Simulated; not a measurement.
Reaction (ligand exchange at the Sn–Cl bond): `[Cl][SnH3]` + `OCO` → `OC[O][SnH3]` + HCl

Calculated with an electronic-structure code (gas phase, PBE0-D4/def2-TZVP geometries, no zero-point term in ΔE). CBS: MP2 limit from def2 TZ/QZ plus the TZ coupled-cluster correction, frozen cores. This one scheme is used for every species. Functionals use def2-TZVPP. B3LYP here is the variant with VWN-RPA as its local correlation; programs differ in this. Elements past krypton have def2 core potentials. For Sn outer-core shells are correlated without core-valence functions, which leaves a few kJ/mol of doubt a bond. Each species was taken in one conformer, which may not be the lowest.

CCSD(T)/CBS gives +19.6 kcal/mol.

Q: Another level gave +20.3 kcal/mol. Which?
A. PBE-D4/def2-TZVPP
B. HF/def2-TZVPP
C. B3LYP/def2-TZVPP
D. PBE0/def2-TZVPP

A: A. PBE-D4 20.3, B3LYP 21.3, PBE0 22.3, HF/def2-TZVPP 23.9 kcal/mol.

Largest T1 diagnostic among the species: 0.013.

From PBE to PBE0 (25 % exact exchange), in def2-TZVPP and without D4, ΔE moves by +1.4 kcal/mol. The D4 term adds −1.0 kcal/mol with B3LYP and −0.6 kcal/mol with PBE0; it sums over pairs of atoms, weighted by their polarisabilities, and B3LYP, whose exchange is more repulsive, gets the larger term. In def2-TZVPP, CCSD(T) changes the Hartree–Fock value by −4.9 kcal/mol (the triples alone add −0.7 kcal/mol) and MP2 changes it by −4.5 kcal/mol.

CCSD(T)/CBS has its own doubt, a few kJ/mol and more with outer-core shells, so smaller differences from it don't rank the levels.

Wall-clock times of runs on species here (2 to 10 atoms): PBE0-D4/def2-TZVPP single point (4 runs), 0.2 to 1.6 s each; CCSD(T)/def2-TZVPP single point (4 runs), 0.25 to 83 s each. They ran on 2 to 4 threads of AMD EPYC 7R13 or Intel Xeon Platinum 8581C (where recorded). Some hosts were shared, so the times are rough. The program was a development build.
